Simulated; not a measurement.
Reactions of trimethylsilane.

Gas-phase electronic energies from the program, PBE0-D4/def2-TZVP geometries. CCSD(T)/CBS is the MP2 limit (def2-TZVPP, def2-QZVPP) plus CCSD(T) − MP2 in def2-TZVPP, frozen cores. This one scheme is used for every species. Functionals use def2-TZVPP. Elements past krypton have def2 core potentials. For Ge, In, Se, Sn outer-core shells are correlated without core-valence functions, which leaves a few kJ/mol of doubt a bond. Scalar relativity is left out up to krypton. Each species was taken in one conformer, which may not be the lowest.

```csv
reaction,CCSD(T)/CBS(def2) (kcal/mol)
`C[SiH](C)C` + `[F][In]([F])[SeH]` → `C[Se][In]([F])[F]` + `C[SiH2]C`,?
`C[SiH](C)C` + `O[SiH](F)[O][GeH3]` → `CO[SiH](F)[O][GeH3]` + `C[SiH2]C`,24.0
`C[SiH](C)C` + `BN[SiH2]C` → `BN([SiH2]C)[SiH](C)C` + CH₄,-14.7
`C[SiH](C)C` + `BN` → `BN[SiH](C)C` + CH₄,-13.2
`C[SiH](C)C` + `C[NH][InH][OH]` → `C[N](C)[InH][OH]` + `C[SiH2]C`,?
`C[SiH](C)C` + `Cl[SiH2][NH][GeH3]` → `C[SiH](C)[N]([GeH3])[SiH2]Cl` + CH₄,-18.9
`C[SiH](C)C` + `[OH][SnH2][SH]` → `C[O][SnH2][SH]` + `C[SiH2]C`,25.6
```

Problem. Fill in the missing values. (Estimate.)

Solution. Computed: `C[SiH](C)C` + `[F][In]([F])[SeH]` → `C[Se][In]([F])[F]` + `C[SiH2]C`: +11.9 kcal/mol; `C[SiH](C)C` + `C[NH][InH][OH]` → `C[N](C)[InH][OH]` + `C[SiH2]C`: +16.1 kcal/mol.

Largest T1 diagnostic: 0.016, for `C[N](C)[InH][OH]`.

Wall times of runs on species here: PBE0-D4/def2-TZVP vibrational analysis (13 runs), 1.7 s to 4.1 min each. They ran on 2 to 4 threads of various AMD EPYC, Arm Neoverse and Intel Xeon processors (where recorded), plus one NVIDIA H100 GPU for 2 of the runs. Some shared hosts and GPUs; development build.
